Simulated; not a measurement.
Input (revPBE/def2-TZVPD):

Input:
```yaml
crystal:
  periodic: [false, false, false]
  atoms:
    - {symbol: Sr, position_ang: [-0.11955528, -0.42421036, -0.45772229]}
    - {symbol: F, position_ang: [0.12207594, 1.64112377, 0.30935921]}
    - {symbol: F, position_ang: [0.38271300, 0.14998662, 1.62324603]}
basis:
  gaussian:
    orbitals: def2-TZVPD
hamiltonian:
  xc: {name: revPBE}
total_charge: 1
magnetization: {spin_polarized: true, initial_magnetization: 1}
output: {forces: true}
```

End of the output:

```
707 factors; their error is unknown
mean field: 0.34 GiB planned
mean field evaluation 1: about -6249.3309 eV, gradient 7.3e1 eV
mean field evaluation 2: about -5667.2665 eV, gradient 3.0e2 eV
mean field evaluation 4: about -6264.8805 eV, gradient 5.8e0 eV
mean field evaluation 8: about -6265.0380 eV, gradient 1.3e-1 eV
mean field evaluation 16: about -6263.4791 eV, gradient 8.0e0 eV
mean field -6265.03806732 eV, -230.2359023785 hartree, gradient 6.7e-5 eV, S^2 0.753590; 0 other end points of the search recorded, 0 dependent functions left out
the calculation of the forces begins
reference -6265.03812388 eV, -230.2359044572 hartree; 14, 13 occupied and 99, 100 virtual orbitals, 707 factors
Total energy: -6265.03812388 eV, -230.2359044572 hartree
Atom 0 at    -0.119555    -0.424210    -0.457722 Å, force    -0.017511    -0.062133    -0.067041 eV/Å
Atom 1 at     0.122076     1.641124     0.309359 Å, force    -0.033219     0.271206    -0.178074 eV/Å
Atom 2 at     0.382713     0.149987     1.623246 Å, force     0.050730    -0.209073     0.245115 eV/Å
Dipole moment:    -0.330744    -1.173557    -1.266266 e Å
```
